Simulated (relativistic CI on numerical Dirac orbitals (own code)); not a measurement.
# Es2+ (5f11) in a crystal field

Calculated by Dirac-Coulomb-Breit CI, orbitals from a KLI potential per configuration, a model potential for QED, one configuration in a parametric crystal field, unscaled Slater integrals (own radial code). With so little scaling, terms lie 10 to 35 % too far apart, which can change the order of excited levels.

Field parameters in Wybourne normalisation; cubic f-shell fields have B⁴₄ = √(5/14) B⁴₀ and B⁶₄ = −√(7/2) B⁶₀. The field is a parameter set, without covalency.

S is read from ⟨S²⟩ = S(S + 1).

Powder χT (cm³ K mol⁻¹) by Van Vleck's formula, with temperature-independent terms:

| Field | 2 K | 5 K | 10 K | 20 K | 50 K | 100 K | 200 K | 300 K |
| --- | --- | --- | --- | --- | --- | --- | --- | --- |
| C2v, B20 = -170, B22 = -10, B40 = -790, B42 = -190, B44 = 1010, B60 = -960, B62 = -550, B64 = 150, B66 = -360 cm⁻¹ | 6.58 | 6.78 | 7.11 | 7.75 | 8.97 | 9.87 | 10.6 | 11 |
| D3h, B20 = 680, B40 = 420, B60 = -840, B66 = 340 cm⁻¹ | 4.87 | 5.21 | 5.79 | 6.88 | 8.89 | 10.2 | 10.9 | 11.1 |
| D4h, B20 = 3130, B40 = -2230, B44 = 1310, B60 = 270, B64 = -1350 cm⁻¹ | 5.17 | 5.5 | 6.07 | 7.13 | 8.91 | 9.7 | 10.2 | 10.6 |
| Oh, B40 = 900, B60 = 500 cm⁻¹ | 4.44 | 4.67 | 5.05 | 5.81 | 7.82 | 9.59 | 10.7 | 11 |
| Oh, B40 = -1510, B60 = -440 cm⁻¹ | 7.72 | 7.79 | 7.92 | 8.19 | 8.93 | 9.78 | 10.6 | 10.9 |
| Oh, B40 = 2480, B60 = 580 cm⁻¹ | 4.47 | 4.72 | 5.16 | 6.01 | 8.1 | 9.69 | 10.6 | 10.9 |

(1) For Oh, B40 = -1510, B60 = -440 cm⁻¹: what effective moment follows at 300 K?

Answers

(1) μ_eff = √(8χT) = 9.35 μB. The LS value g√(J(J + 1)) of the free ion's 4I°_15/2 level is 9.58 μB.
